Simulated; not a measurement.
Reaction (formal exchange of groups at the Al–C bond): `[CH3][AlH][CH2]CCl` + `CO[SiH2]OC` → `CO[SiH2][AlH][CH3]` + `COCCCl`

Isolated molecules relaxed with PBE0-D4/def2-TZVP; ΔE leaves out vibrations. CCSD(T)/CBS is the MP2 limit (def2-TZVPP, def2-QZVPP) plus CCSD(T) − MP2 in def2-TZVPP, frozen cores. DFT in def2-TZVPP. B3LYP here is the variant with VWN-RPA as its local correlation; programs differ in this. Each species was taken in one conformer, which may not be the lowest.

```json
{"level": "B3LYP-D4", "ΔE (eV)": "1.96"}
{"level": "PBE0", "ΔE (eV)": "1.82"}
{"level": "B3LYP", "ΔE (eV)": "1.95"}
{"level": "HF/def2-TZVPP", "ΔE (eV)": "2.04"}
{"level": "MP2/def2-TZVPP", "ΔE (eV)": "2.11"}
{"level": "SCS-MP2/def2-TZVPP", "ΔE (eV)": "2.06"}
{"level": "MP2/def2-QZVPP", "ΔE (eV)": "2.15"}
{"level": "HF/CBS(def2)", "ΔE (eV)": "2.06"}
```

(1) What does CCSD(T)/CBS give? (An estimate is asked.)

Largest T1 diagnostic among the species: 0.011.

Results:

(1) Computed: +2.00 eV. The listed levels differ from it by -0.04, -0.18, -0.05, 0.04, 0.11, 0.06, 0.15, 0.06 eV.

From PBE to PBE0 (25 % exact exchange), in def2-TZVPP and without D4, ΔE moves by +0.07 eV.

CCSD(T)/CBS has its own doubt, a few kJ/mol and more with outer-core shells, so smaller differences from it don't rank the levels.

Wall-clock times of runs on species here (12 to 14 atoms): PBE0-D4/def2-TZVPP single point (4 runs), 3.1 to 4.8 s each; CCSD(T)/def2-TZVPP single point (4 runs), 2.5 to 17 min each. They ran on 4 threads of Arm Neoverse V1 or Intel Xeon Platinum 8259CL. The hosts were shared, so the times are rough. The program was a development build.
